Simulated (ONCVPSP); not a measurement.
Logarithmic derivatives: radium, ONCV

| Item | Value |
| --- | --- |
| Element | Ra (Z = 88) |
| Generator | ONCVPSP 4.0.1 |
| Type | optimised norm-conserving Vanderbilt (ONCV) |
| Functional | LDA (Perdew-Wang 92) |
| Relativity | scalar-relativistic |
| Frozen core | [Xe] 4f14 5d10 |
| Valence charge | 10 |
| Reference configuration | 6s2 6p6 7s1.5 7p0.5 |
| Partial waves | 6s+7s: rc 2.65 bohr, ncon 4, nbas 9, qcut 3.9 1/bohr, 2 projectors; 6p+7p: rc 3.90 bohr, ncon 4, nbas 8, qcut 4 1/bohr, 2 projectors; d scattering state at 0.19 Ha: rc 3.55 bohr, ncon 5, nbas 9, qcut 2.8 1/bohr, 2 projectors, debl 3.7 Ha |
| Local potential | polynomial inside 2.65 bohr (lpopt 5, dvloc0 0 Ha) |
| Core correction | Teter function, fcfact 3, rcfact 1.5 |

In the d channel the program set the typed energies aside and used 0.050, 3.750 Ha.

The phase is arctan(r·R′/R) of the radial function R(r), unwrapped; energies in Ha, scanned from -3 to 5 Ha. A pole is an energy at which the radial function vanishes at the test radius. The pseudo phase is shifted by a multiple of π to meet the all-electron one at the reference energy, and phase errors are pseudo minus all-electron; the curves can meet again beyond the range given. Levels narrower than the energy grid can be missing from the lists of poles. Where the grid stepped over a known ghost or core level, its pole and its step of π were put in at the level’s energy.

```csv
channel,radius (bohr),reference energy (Ha),"poles, all-electron","poles, pseudo",unbroken range about the reference energy with phases within 0.05 rad,phase error 1 Ha above the reference energy (rad)
s,2.68,-0.14,"-1.14, 2.67","-1.14, 0.18, 3.56",below 0.1,-2.909
p,3.96,-0.05,"-0.60, 0.96, 3.31","-0.60, 0.95, 2.69, 4.71",below 1.5,-0.004
d,3.60,0.05,"-2.57, 0.31, 2.37","0.30, 2.34",-2.6 to 0.9,-0.148
```

Note: no bound ghost flagged; GHOST(+) flagged for s at 4.5 eV.

Phases in the p channel:

```csv
E (Ha),all-electron,pseudo
-2.98,1.450,1.450
-2.54,1.437,1.437
-2.10,1.419,1.419
-1.66,1.392,1.392
-1.22,1.342,1.342
-0.78,1.088,1.088
-0.34,-1.908,-1.908
0.10,-3.417,-3.417
0.54,-4.549,-4.550
0.98,-4.718,-4.721
1.42,-4.850,-4.877
1.86,-5.571,-6.962
2.30,-7.626,-7.755
2.74,-7.779,-7.866
3.18,-7.840,-8.020
3.62,-7.887,-10.632
4.06,-7.953,-10.915
4.50,-8.182,-10.976
4.94,-10.621,-11.017
```

The ONCVPSP run behind this took 5.3 s of wall time on one thread (processor not recorded).
